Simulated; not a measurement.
Ideal-gas functions of CH4F2SSi, SMILES `FC[SiH](F)S` at 500 K and 1 bar, from a frequency run at PBE0-D4/def2-TZVP.

Molar mass 114.19 g/mol, point group C1 (symmetry number 1), electronic degeneracy 1, moments of inertia 148.043, 207.623, 298.047 u Å². Harmonic wavenumbers (cm⁻¹, unscaled): 67, 136, 202, 237, 247, 394, 518, 622, 704, 763, 835, 870, 914, 1064, 1247, 1317, 1456, 2254, 2696, 3044, 3100.

Use S(trans) = R[1.5 ln M + 2.5 ln T − 1.1517]; rotational temperatures θ = 24.2544 K / I; S(rot) = R[ln(√π/σ · √(T³/θAθBθC)) + 1.5]; for each mode x = 1.438777 ν̃/T, S = R[x/(eˣ − 1) − ln(1 − e⁻ˣ)] and H = RT x/(eˣ − 1); 1 cm⁻¹ = 0.0119627 kJ/mol; R = 8.31446 J/(mol·K).

**Question.** By hand: the entropy, in J/(mol·K).

**Answer.** Translation 178.7. Rotation: θ = 0.1638, 0.1168, 0.0814 K, giving 121.6. Vibration, mode by mode: 22.01, 16.17, 12.94, 11.66, 11.33, 7.70, 5.72, 4.50, 3.73, 3.27, 2.78, 2.56, 2.32, 1.65, 1.08, 0.92, 0.66, 0.10, 0.03, 0.01, 0.01, in all 111.2. Electronic 0.0. Sum 411.5 J/(mol·K).

**Question.** By hand: H − E and G − E in kJ/mol, counted from the electronic energy.

**Answer.** Zero-point energy ½ × 22687 × 0.0119627 = 135.7; thermal vibration 28.5; translation, rotation and pV give 4 RT = 16.6. H − E = 180.8 kJ/mol, and G − E = 180.8 − 500 × 411.5/1000 = -25.0 kJ/mol.

Vibration gives 27 % of the entropy, 38.2 J/(mol·K) of it from the modes under 150 cm⁻¹: soft modes count most, and the harmonic formula is weakest for them. The sum counts one conformer and one mirror image; others add a mixing term.

Wall times of runs on this molecule (9 atoms): PBE0-D4/def2-TZVP relaxation, 24 s; PBE0-D4/def2-TZVP vibrational analysis, 1.9 min. They ran on 4 threads of Arm Neoverse V2 (where recorded). Some hosts were shared with other jobs. The program was a development build.
